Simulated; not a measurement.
The gradient vanishes at this geometry of CH2O (trans-hydroxymethylene, H–C–O–H, a higher-energy isomer of formaldehyde).

```xyz
4

C      0.5099     0.0732    -0.4295
O     -0.5362    -0.0658     0.3445
H      1.3578     0.0459     0.2908
H     -1.3315    -0.0533    -0.2057
```
Charge 0, spin multiplicity 1.

Task: Minimum or saddle, according to r2SCANh/def2-TZVP, unrestricted?

Result: Minimum. Vibrational wavenumbers (cm⁻¹): 1071, 1183, 1326, 1435, 2864, 3729. No other multiplicity that converged ends lower. <S²> is 0.13 against 0.00 for a pure state.
